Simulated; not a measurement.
C2H3FOSi, SMILES `F[SiH]1C=CO1`, relaxed with RKS PBE0-D4/def2-TZVP in the Gaussian-basis code of the program from a PBE-D4/def2-SVP geometry. The force threshold is 0.005 eV/Å; the program also tests the step.

The species carries charge 0 and has multiplicity 1.

Start:

```xyz
8

F    -0.478   -1.905   -1.382
Si   -0.699   -0.516   -0.560
C     0.211   -0.172    0.997
C     0.822    0.785    0.238
O     0.410    0.740   -1.086
H    -2.125   -0.131   -0.768
H     0.311   -0.380    2.066
H     1.548    1.578    0.495
```

| step | energy (eV) | largest force (eV/Å) | largest move (Å) |
| --- | --- | --- | --- |
| 1 | -14758.3306 | 1.100 | 0.000 |
| 2 | -14758.3996 | 0.724 | 0.024 |
| 3 | -14758.4266 | 0.202 | 0.033 |
| 4 | -14758.4277 | 0.141 | 0.016 |
| 5 | -14758.4287 | 0.059 | 0.007 |
| 6 | -14758.4288 | 0.057 | 0.004 |
| 7 (rejected) | -14758.4287 | 0.081 | 0.005 |
| 8 | -14758.4290 | 0.010 | 0.003 |
| 9 | -14758.4290 | 0.005 | 0.002 |

End:

```xyz
8

F    -0.475   -1.864   -1.359
Si   -0.676   -0.505   -0.569
C     0.213   -0.180    0.983
C     0.809    0.769    0.243
O     0.400    0.707   -1.079
H    -2.089   -0.121   -0.746
H     0.306   -0.368    2.038
H     1.511    1.562    0.489
```

Run time 20 s (4 threads of a server CPU on a shared host); peak host memory 0.41 GiB.

Hardware used for the timed runs behind this: 2 threads of Arm Neoverse V1. The machines were shared, and the program was a development build.
